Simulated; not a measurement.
trans-[Cr(NH3)2(acac)2]+ (C₁₀H₂₀CrN₂O₄⁺), relaxed as a quartet with UKS PBE-D4/def2-SVP, starting from the GFN2-xTB geometry. Force threshold 0.03 eV/Å.

Start:

```xyz
37

Cr   -0.004    0.004    0.000
N    -1.623    1.173    0.924
H    -2.547    0.854    0.635
H    -1.546    2.157    0.670
H    -1.579    1.105    1.939
N     1.616   -1.164   -0.927
H     2.540   -0.814   -0.679
H     1.540   -1.135   -1.943
H     1.568   -2.138   -0.634
O     0.964   -0.005    1.705
C     1.834    0.796    2.155
C     2.407    0.493    3.513
C     2.280    1.930    1.464
C     1.810    2.310    0.200
C     2.358    3.556   -0.441
O     0.937    1.664   -0.450
H     3.119    1.246    3.829
H     1.600    0.426    4.240
H     2.893   -0.481    3.489
H     3.026    2.549    1.934
H     3.086    4.050    0.192
H     1.541    4.241   -0.661
H     2.820    3.298   -1.393
O    -0.972    0.009   -1.705
C    -1.837   -0.798   -2.155
C    -2.409   -0.500   -3.514
C    -2.276   -1.934   -1.463
C    -1.807   -2.309   -0.197
C    -2.350   -3.556    0.446
O    -0.941   -1.655    0.453
H    -3.153   -1.232   -3.809
H    -2.856    0.493   -3.508
H    -1.606   -0.482   -4.249
H    -3.016   -2.560   -1.935
H    -3.084   -4.049   -0.182
H    -2.803   -3.300    1.403
H    -1.531   -4.241    0.656
```

(1) Estimate the energy that the relaxation releases and the steps that it takes.

(2) Does the start keep its bonding and symmetry?

(3) Predict the relaxed structure.

Results:

(1) 0.34 eV, in 9 steps; 31 s on 2 threads of AMD EPYC 7R13 on a shared host and a share (18 GiB) of an NVIDIA H100 80GB HBM3. No frequencies were taken in this run, so the end may be a saddle point.

(2) By distances, no bond broke or formed. The bond that changes most is Cr1–N6, from 2.20 to 2.09 Å (atoms count from 1). Point group C2 at the start, C2h at the end, both within 0.05 Å; within 0.015 Å the end is Cs.

(3) 
```xyz
37

Cr    0.001   -0.001    0.000
N    -1.653    1.004    0.801
H    -2.552    0.602    0.496
H    -1.645    1.995    0.518
H    -1.631    0.969    1.830
N     1.655   -1.006   -0.801
H     2.554   -0.601   -0.500
H     1.630   -0.976   -1.831
H     1.648   -1.995   -0.513
O     0.865    0.008    1.744
C     1.827    0.769    2.148
C     2.382    0.442    3.506
C     2.344    1.852    1.401
C     1.801    2.295    0.174
C     2.328    3.535   -0.494
O     0.836    1.701   -0.445
H     3.191    1.128    3.815
H     1.565    0.475    4.257
H     2.762   -0.601    3.510
H     3.166    2.434    1.840
H     3.144    4.014    0.076
H     1.499    4.261   -0.629
H     2.687    3.284   -1.513
O    -0.863   -0.009   -1.745
C    -1.828   -0.768   -2.147
C    -2.381   -0.441   -3.507
C    -2.347   -1.849   -1.399
C    -1.802   -2.294   -0.173
C    -2.330   -3.534    0.494
O    -0.835   -1.702    0.445
H    -3.206   -1.112   -3.805
H    -2.734    0.611   -3.521
H    -1.568   -0.504   -4.260
H    -3.171   -2.428   -1.837
H    -3.152   -4.007   -0.072
H    -2.682   -3.284    1.517
H    -1.504   -4.264    0.621
```
Bond lengths: 8 × C–C 1.41 to 1.50 Å; 4 × Cr–O 1.95 Å; 4 × C–O 1.29 Å; 2 × Cr–N 2.09 Å; 14 × C–H 1.10 to 1.11 Å; 6 × H–N 1.03 Å.
